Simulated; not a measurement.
Q: Species: Cm I. Configuration: [Rn] 5f7 6d1 7s2. All-electron calculation, scalar-relativistic Kohn-Sham, PBEsol, spin-unpolarised, spherical densities, point nucleus. Program: a radial shooting solver on a logarithmic mesh with Libxc functionals. Some entries of the table are withheld. Estimate them.

orbital,occ.,eigenvalue (hartree),<1/r> (bohr^-1),<r> (bohr)
1s,2,-4738.640,133.3,0.01278
2s,2,-900.8248,31.42,0.05364
2p,6,-735.7830,25.51,0.05066
3s,2,-230.6432,11.52,0.1386
3p,6,-185.3399,9.877,0.1439
3d,10,-148.8248,9.117,0.1312
4s,2,-60.31918,5.040,0.2987
4p,6,-45.56095,4.375,0.3239
4d,10,-31.67858,3.951,0.3352
4f,14,(1),3.613,0.3275
5s,2,(2),2.308,0.6126
5p,6,-9.09145,1.975,0.6923
5d,10,-4.44588,1.652,0.8044
6s,2,(3),0.9864,1.343
6p,6,-0.95461,0.7693,(4)
5f,7,-0.25019,1.090,1.231
7s,2,-0.16751,0.3281,(5)
6d,1,-0.07467,0.4131,3.186

A: 
(1) 4f eigenvalue (hartree): -17.28499
(2) 5s eigenvalue (hartree): -13.75541
(3) 6s eigenvalue (hartree): -2.06201
(4) 6p <r> (bohr): 1.682
(5) 7s <r> (bohr): 3.808

Time and hardware: the calculation behind this needed 0.23 s of wall time on one thread (processor not recorded).
